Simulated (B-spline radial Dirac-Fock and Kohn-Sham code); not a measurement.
**Magnetic form factor of the 5f shell of Bk⁺**

System: the Bk⁺ ion, configuration [Rn] 5f7 6d2 7s1 (an excited configuration).

Level of theory: Dirac-Fock orbitals of the configuration average with a finite nucleus; an atomic code on a B-spline grid. ⟨j_K⟩ is the integral of the 5f radial density with the spherical Bessel function j_K(4πsr), s = sin θ/λ.

```csv
s (Å⁻¹),⟨j0⟩,⟨j2⟩,⟨j4⟩,⟨j6⟩
0,1.0000,0.0000,0.0000,0.0000
0.03,0.9900,0.0040,0.0000,0.0000
0.04,0.9823,0.0070,0.0000,0.0000
0.06,0.9607,0.0155,0.0001,0.0000
0.07,0.9470,0.0209,0.0002,0.0000
0.09,0.9142,0.0336,0.0006,0.0000
0.11,0.8750,0.0483,0.0012,0.0000
0.15,0.7817,0.0820,0.0037,0.0001
0.19,0.6762,0.1174,0.0084,0.0005
0.24,0.5395,0.1578,0.0176,0.0015
0.3,0.3850,0.1940,0.0327,0.0041
0.38,0.2161,0.2160,0.0566,0.0105
0.49,0.0662,0.2032,0.0868,0.0238
0.62,-0.0104,0.1524,0.1071,0.0421
0.79,-0.0211,0.0787,0.1054,0.0609
1.01,0.0063,0.0177,0.0753,0.0682
1.29,0.0262,-0.0045,0.0330,0.0550
```

Radial moments of the shell: ⟨r²⟩ = 1.515, ⟨r⁴⟩ = 4.538, ⟨r⁶⟩ = 25.78 in powers of bohr.

Values without a named source are computed, but for edge energies of neutral atoms, which are taken from tables.
